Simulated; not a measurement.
A set of 12 reactions (ligand exchange), with CCSD(T)/CBS values in kJ/mol:

```csv
reaction,ΔE
`O[SiH2][SiH2][SnH3]` + `O[Si](O)(O)O` → `O[SiH2]O[Si](O)(O)O` + `[SiH3][SnH3]`,-131.9
`CBOC(C)=O` + `NCS` → `CBSCN` + `CC(=O)O`,-2.6
`C=C(Cl)[SiH2]S` + CH₃SH → `CS[SiH2]S` + `C=CCl`,-59.9
`NC(=S)[O][AlH2]` + `[SiH3][SeH]` → `[AlH2][Se][SiH3]` + `NC(O)=S`,-25.9
`B/C=C(\F)Cl` + `N=CO` → `BOC=N` + `C=C(F)Cl`,-74.9
`B[N](C)[ZnH]` + `C[SiH2]O` → `C[SiH2][O][ZnH]` + `BNC`,-58.6
`C[O][InH][Cl]` + `N=C=O` → `O=C=[N][InH][Cl]` + CH₃OH,-35.8
`N[SiH]([SiH3])BF` + `[OH][Ge][O][SiH3]` → `[SiH3][O][Ge][O][SiH3]` + `N[SiH2]BF`,-95.0
`O=[CH][GeH2][AlH2]` + `N[SiH2]CF` → `FC[SiH2][NH][AlH2]` + `O=[CH][GeH3]`,-100.1
`[SiH3][In]([Cl])[Cl]` + `CSS` → `CSS[SiH3]` + `[Cl][InH][Cl]`,-13.4
`C=C[CH2][GeH]([F])[F]` + CH₃OH → `C[O][GeH]([F])[F]` + `C=CC`,-45.5
`[SiH3]OC1[SiH2]S1` + `[AlH2][SH]` → `[AlH2][S][SiH3]` + `OC1[SiH2]S1`,19.2
```

Program: an electronic-structure code. Geometries: PBE0-D4/def2-TZVP. ΔE: electronic, gas phase. CCSD(T)/CBS is the MP2 limit (def2-TZVPP, def2-QZVPP) plus CCSD(T) − MP2 in def2-TZVPP, frozen cores. This one scheme is used for every species. Functionals use def2-TZVPP. B3LYP here is the variant with VWN-RPA as its local correlation; programs differ in this. Elements past krypton have def2 core potentials. For Ge, In, Se, Sn outer-core shells are correlated without core-valence functions, which leaves a few kJ/mol of doubt a bond. Scalar relativity is left out up to krypton. Each species was taken in one conformer, which may not be the lowest. Close contacts that the SMILES don't draw, and that count in the energies: Al···F 2.01 Å in `FC[SiH2][NH][AlH2]`.

(1) Give the mean, mean absolute and largest difference (level minus CCSD(T)/CBS, kJ/mol) for: PBE-D4, r2SCAN-D4, PBE0-D4, ωB97X-V, B2PLYP, PBE, r2SCAN, B3LYP, SCS-MP2/def2-TZVPP, CCSD(T)/def2-TZVPP, HF/def2-QZVPP, MP2/def2-QZVPP, SCS-MP2/def2-QZVPP, CCSD/CBS(def2). (Estimate.)

The largest T1 diagnostic in the set is 0.018, for `N=C=O` (customary mark 0.02).

CCSD(T)/CBS is a level of theory with its own doubt, and the functionals carry their triple-zeta basis error, so these figures describe this set and don't rank the functionals.

Results:

(1) The program gave:
```
             level  mean  mean absolute  largest
            PBE-D4   7.1           13.6     30.3
         r2SCAN-D4   1.2            5.6     13.0
           PBE0-D4   3.4            9.0     20.3
           ωB97X-V  -0.1            1.6     -5.6
            B2PLYP   0.3            3.6     -7.8
               PBE   7.6           14.0     31.3
            r2SCAN   1.3            5.9     12.9
             B3LYP   2.9            5.1     14.5
SCS-MP2/def2-TZVPP  -2.7            5.0    -13.2
CCSD(T)/def2-TZVPP  -0.1            2.1     -5.0
     HF/def2-QZVPP  -7.3           14.8    -31.5
    MP2/def2-QZVPP  -2.4            3.5     -7.6
SCS-MP2/def2-QZVPP  -2.8            4.6    -13.2
    CCSD/CBS(def2)  -0.5            2.4      4.9
```

Wall-clock times of runs on species here (4 to 13 atoms): PBE-D4/def2-TZVPP single point (47 runs), 0.4 to 5 s each on 2 to 4 threads, plus one NVIDIA H100 GPU for 3 of the runs; r2SCAN-D4/def2-TZVPP single point (47 runs), 0.65 to 7.5 s each on 2 to 4 threads, plus one NVIDIA H100 GPU for 3 of the runs; wB97X-V/def2-TZVPP single point (47 runs), 0.9 to 13 s each on 2 to 4 threads, plus one NVIDIA H100 GPU for 3 of the runs; PBE0-D4/def2-TZVP relaxation (47 runs), 2.7 to 77 s each on 2 to 4 threads, plus one NVIDIA H100 GPU for 4 of the runs; CCSD(T)/def2-QZVPP single point (8 runs), 12 s to 9.2 min each on 2 to 4 threads, plus one NVIDIA H100 GPU for 2 of the runs; PBE0-D4/def2-TZVP vibrational analysis (40 runs), 7.5 s to 4.1 min each on 2 to 4 threads, plus one NVIDIA H100 GPU for 3 of the runs. They ran on various AMD EPYC, Arm Neoverse and Intel Xeon processors (where recorded). Some hosts and some GPUs were shared with other jobs. The program was a development build.
